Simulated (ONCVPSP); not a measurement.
# Zn ONCV: all-electron and pseudo phase curves

Zn, optimised norm-conserving Vanderbilt (ONCV), made with ONCVPSP 4.0.1 (PBE, scalar-relativistic). Core [Ar], reference 3d10 4s1 (charge +1). Waves: 4s: rc 1.70 bohr, ncon 4, nbas 7, qcut 3.3 1/bohr, 2 projectors, debl 3.5 Ha; p scattering state at 0.4 Ha: rc 1.75 bohr, ncon 4, nbas 7, qcut 4.2 1/bohr, 2 projectors, debl 3.1 Ha; 3d: rc 1.15 bohr, ncon 4, nbas 9, qcut 16.1 1/bohr, local. Local part: the d channel. Core correction: polynomial model core, fcfact 0.45.

In the p channel the program set the typed energies aside and used 0.050, 3.150 Ha.

The phase is arctan(r·R′/R) of the radial function R(r), unwrapped; energies in Ha, scanned from -2 to 5 Ha. A pole is an energy at which the radial function vanishes at the test radius. The pseudo phase is shifted by a multiple of π to meet the all-electron one at the reference energy, and phase errors are pseudo minus all-electron; the curves can meet again beyond the range given. Levels narrower than the energy grid can be missing from the lists of poles.

| channel | radius (bohr) | reference energy (Ha) | poles, all-electron | poles, pseudo | unbroken range about the reference energy with phases within 0.05 rad | phase error 1 Ha above the reference energy (rad) |
| --- | --- | --- | --- | --- | --- | --- |
| s | 1.72 | -0.51 | 2.76 | 2.76 | below 4.9 | -0.001 |
| p | 1.77 | 0.05 | 3.24 | -0.55, 3.24 | above -0.4 | +0.000 |
| d | 1.17 | -0.73 | 0.39 | 0.47 | below 1.6 | +0.013 |

Note: ghosts flagged at negative energy: s at -238.8 eV, p at -14.9 eV (a further GHOST(-) flag falls on a real empty level of the atom); GHOST(+) flagged for s at 174.6 eV. A true bound ghost makes a file unfit for plane-wave use.

Phases in the d channel:

```csv
E (Ha),all-electron,pseudo
-1.98,0.357,0.397
-1.80,0.158,0.197
-1.62,-0.082,-0.048
-1.44,-0.344,-0.321
-1.26,-0.599,-0.586
-1.08,-0.819,-0.814
-0.90,-0.997,-0.996
-0.72,-1.137,-1.137
-0.54,-1.247,-1.246
-0.36,-1.335,-1.332
-0.18,-1.407,-1.401
0.00,-1.466,-1.459
0.18,-1.518,-1.507
0.36,-1.563,-1.549
0.54,-1.603,-1.585
0.72,-1.640,-1.618
0.90,-1.674,-1.648
1.08,-1.707,-1.676
1.26,-1.739,-1.702
1.44,-1.770,-1.727
1.62,-1.801,-1.752
1.80,-1.833,-1.776
1.98,-1.867,-1.800
2.16,-1.902,-1.824
2.34,-1.939,-1.848
2.52,-1.980,-1.874
2.70,-2.025,-1.900
2.88,-2.075,-1.928
3.06,-2.131,-1.958
3.24,-2.195,-1.990
3.42,-2.269,-2.024
3.60,-2.356,-2.062
3.78,-2.457,-2.104
3.96,-2.575,-2.150
4.14,-2.711,-2.202
4.32,-2.865,-2.261
4.50,-3.032,-2.327
4.68,-3.205,-2.403
4.86,-3.376,-2.489
```

Run time: the ONCVPSP run behind this took 8.6 s on one thread (processor not recorded).
